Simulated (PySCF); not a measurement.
The aim was a calculation of H2S, charge +1, doublet, geometry from GFN2-xTB (a state made from the parent by changing its charge; the spin is typed, not shown lowest) with M06/6-31G* (PySCF).

PySCF was given this input:
```python
from pyscf import gto, scf, dft

mol = gto.M(
    atom='''
S    -0.00036152   -0.00213359    0.10390253
H    -0.03847239    1.00861520   -0.81100328
H     0.04425671   -0.97447779   -0.85143727
''',
    basis='6-31g*',
    charge=1,
    spin=1,
    verbose=4,
)

mf = dft.RKS(mol)
mf.xc = 'm06'
mf.kernel()
mf.analyze()
```

It wrote (shortened):

```
PySCF version 2.14.0

[INPUT] verbose = 4
[INPUT] num. atoms = 3
[INPUT] num. electrons = 17
[INPUT] charge = 1
[INPUT] spin (= nelec alpha-beta = 2S) = 1
[INPUT] symmetry False subgroup None
[INPUT] Mole.unit = angstrom
[INPUT] Symbol           X                Y                Z      unit          X                Y                Z       unit  Magmom
[...]
nuclear repulsion = 12.6825325522774
number of shells = 12
number of NR pGTOs = 59
number of NR cGTOs = 22
basis = 6-31g*
ecp = {}

******** <class 'pyscf.dft.roks.ROKS'> ********
method = ROKS
initial guess = minao
damping factor = 0
level_shift factor = 0
DIIS = <class 'pyscf.scf.diis.CDIIS'>
diis_start_cycle = 1
diis_space = 8
diis_damp = 0
SCF conv_tol = 1e-09
SCF conv_tol_grad = None
SCF max_cycles = 50
direct_scf = True
direct_scf_tol = 1e-13
num. doubly occ = 8  num. singly occ = 1
XC library pyscf.dft.libxc version 7.1.2
    S. Lehtola, C. Steigemann, M. J. T. Oliveira, and M. A. L. Marques,  SoftwareX 7, 1–5 (2018)
XC functionals = m06
    Y. Zhao and D. G. Truhlar,  Theor. Chem. Acc. 120, 215 (2008)
    Y. Zhao and D. G. Truhlar,  Theor. Chem. Acc. 120, 215 (2008)
radial grids:
    Treutler-Ahlrichs [JCP 102, 346 (1995); DOI:10.1063/1.469408] (M4) radial grids

becke partition: Becke, JCP 88, 2547 (1988); DOI:10.1063/1.454033
pruning grids: <function nwchem_prune>
grids dens level: 3
symmetrized grids: False
atomic radii adjust function: <function treutler_atomic_radii_adjust>
small_rho_cutoff = 0
Set gradient conv threshold to 3.16228e-05
tot grids = 38496
init E= -399.244596020477
[...]
cycle= 1 E= -398.940857265909  delta_E= 0.304  |g|= 0.207  |ddm|= 1.08
[...]
cycle= 2 E= -398.958601538585  delta_E= -0.0177  |g|= 0.0983  |ddm|= 0.399
[...]
cycle= 3 E= -398.961828503569  delta_E= -0.00323  |g|= 0.0123  |ddm|= 0.118
[...]
cycle= 4 E= -398.961879326295  delta_E= -5.08e-05  |g|= 0.0045  |ddm|= 0.0163
[...]
cycle= 5 E= -398.961887087989  delta_E= -7.76e-06  |g|= 0.000163  |ddm|= 0.00482
[...]
cycle= 6 E= -398.961887097509  delta_E= -9.52e-09  |g|= 7.42e-06  |ddm|= 0.000206
[...]
cycle= 7 E= -398.961887097543  delta_E= -3.42e-11  |g|= 8.39e-07  |ddm|= 1.8e-05
[...]
Extra cycle  E= -398.961887097543  delta_E= 5.68e-14  |g|= 4.89e-07  |ddm|= 1.51e-06
converged SCF energy = -398.961887097543
**** SCF Summaries ****
Total Energy =                        -398.961887097542785
Nuclear Repulsion Energy =              12.682532552277376
One-electron Energy =                 -569.779343845869903
Two-electron Energy =                  158.134924196049724
Two-electron Coulomb Energy =          184.227005163532993
DFT Exchange-Correlation Energy =      -26.092080967483277
HOMO-LUMO gap [eV] =                     8.066739923490516
**** MO energy ****
                Roothaan           | alpha              | beta
[...]
 ** Mulliken pop on meta-lowdin orthogonal AOs  **
 ** Mulliken pop  **
[...]
 ** Mulliken atomic charges  **
charge of    0S =      0.60473
charge of    1H =      0.19761
charge of    2H =      0.19766

WARN: System has nonzero charge 1; the dipole moment is origin-dependent.
Location of origin: [0. 0. 0.]

Dipole moment(X, Y, Z, Debye):  0.00571,  0.03345, -1.64542
```

Task: Diagnose this run.

Result: A restricted method was typed for an open shell. The run ends without an error, but with the result of another method (restricted open-shell): -398.96189 Eh against -398.96323 Eh for the correct input (0.84 kcal/mol). Mend: use the unrestricted one.
```diff
-mf = dft.RKS(mol)
+mf = dft.UKS(mol)
 mf.xc = 'm06'
```
